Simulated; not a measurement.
Trial structure: Li(OH) (intended: SMILES [Li][OH]), all coordinates scaled by 0.88.

```xyz
3

Li    -0.7269    -0.6760    -0.6250
O      0.1082     0.0906     0.0923
H      0.6186     0.5855     0.5327
```
Charge 0, spin multiplicity 1.

### Question
Describe the outcome of relaxing it with frozen-core CCSD(T)/def2-TZVP, restricted.

### Answer
After 6 energy evaluations the energy has fallen by 28.3 kcal/mol and the intended bonds are there. The end point (C∞v): minimum.

Final geometry:
Distances (Å): Li1–O2 1.579, O2–H3 0.952; angles (°): Li1–O2–H3 180.0.

Frozen core orbitals: 1, fewer than the noble-gas cores hold. Bonds are judged by distance (1.2 times the sum of covalent radii, 1.32 for bridging hydrogen, 1.5 where pieces are held stiffly; atoms across a flat four-ring of two O, N, S or halogen bridges, and doubly bridged s-block atoms, are not joined).
